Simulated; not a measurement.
Spin polarisation of the 5f7 shell in Cm+. Start: [Rn] 5f(up 3.5, down 3.5) 7s2; electrons of 5f are moved from spin down to spin up, other shells keep equal spins. All-electron calculation, non-relativistic Kohn-Sham, r2SCAN, spin-polarised, spherical densities, point nucleus; meta-GGA in the generalised Kohn-Sham scheme. Program: a radial shooting solver on a logarithmic mesh with Libxc functionals.

moment (Bohr magnetons)  E - E(0) (eV)  e(5f up) (eV)  e(5f down) (eV)  7s down minus up (eV)  6p down minus up (eV)  6s down minus up (eV)
0                                0.000        -23.362          -23.362                  0.000                  0.000                 0.000
1                               -0.216        -23.782          -22.916                  0.063                  0.349                  0.470
2                               -0.866        -24.178          -22.446                  0.127                  0.700                  0.941
3                               -1.949        -24.549          -21.949                  0.190                  1.052                  1.413
4                               -3.466        -24.896          -21.425                  0.254                  1.407                  1.887
5                               -5.420        -25.218          -20.873                  0.318                  1.768                  2.366
6                               -7.812        -25.515          -20.291                  0.383                  2.135                  2.850

At moment 6 the spin-polarisation energy is -7.812 eV and the 5f exchange splitting 5.224 eV, that is 0.871 eV per Bohr magneton; E = -I m^2/4 would give I = 0.868 eV.

Timing: 8 timed runs behind this needed 0.34 to 0.58 s of wall time each (median 0.34 s), on one thread (processor not recorded).
